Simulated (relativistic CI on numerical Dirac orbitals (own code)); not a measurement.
## Lr4+: 5d photoemission

Computed with this model: Dirac-Coulomb-Breit CI, separate exchange-only KLI orbitals for each configuration, a model potential for QED, valence Slater integrals scaled by 0.7, multiplet model of photoemission in the sudden approximation; configurations [Rn] 5f13 → [Xe] 4f14 5d9 5f13 6s2 6p6; 300 K; Lorentzian 0.8 eV and Gaussian 0.6 eV FWHM. Energies are those of the free ion, without screening or charge transfer. The energies are binding energies and can lie tens of eV above those of solids. S is read from ⟨S²⟩ = S(S + 1).

Field parameters in Wybourne normalisation; cubic f-shell fields have B⁴₄ = √(5/14) B⁴₀ and B⁶₄ = −√(7/2) B⁶₀. The field is a parameter set, without covalency.

free ion: ground-state S = 0.50, centroid 220.44 eV. Peaks (eV, height): 209.7 (100), 212.9 (37), 214.6 (63), 217.2 (75), 230.8 (73), 234.0 (70).

Oh, B40 = 3300, B60 = 1780 cm⁻¹: ground-state S = 0.50, centroid 220.44 eV. Peaks (eV, height): 209.8 (100), 212.9 (34), 214.7 (58), 217.2 (68), 230.8 (76), 234.1 (63).

Oh, B40 = 8920, B60 = 2270 cm⁻¹: ground-state S = 0.50, centroid 220.44 eV. Peaks (eV, height): 209.9 (100), 213.0 (31), 214.8 (54), 217.2 (61), 230.9 (81), 234.2 (57).

Strongest unbroadened transitions for Oh, B40 = 3300, B60 = 1780 cm⁻¹:

```tsv
Energy (eV)	Relative strength
209.74	66.7
209.75	92.0
209.81	27.5
210.71	100.0
210.75	28.7
212.93	59.6
214.62	35.9
214.64	35.8
216.84	30.1
217.22	34.6
217.51	41.2
230.65	53.4
230.67	57.1
230.70	25.9
231.40	86.7
232.60	29.0
234.07	97.1
234.13	34.6
```
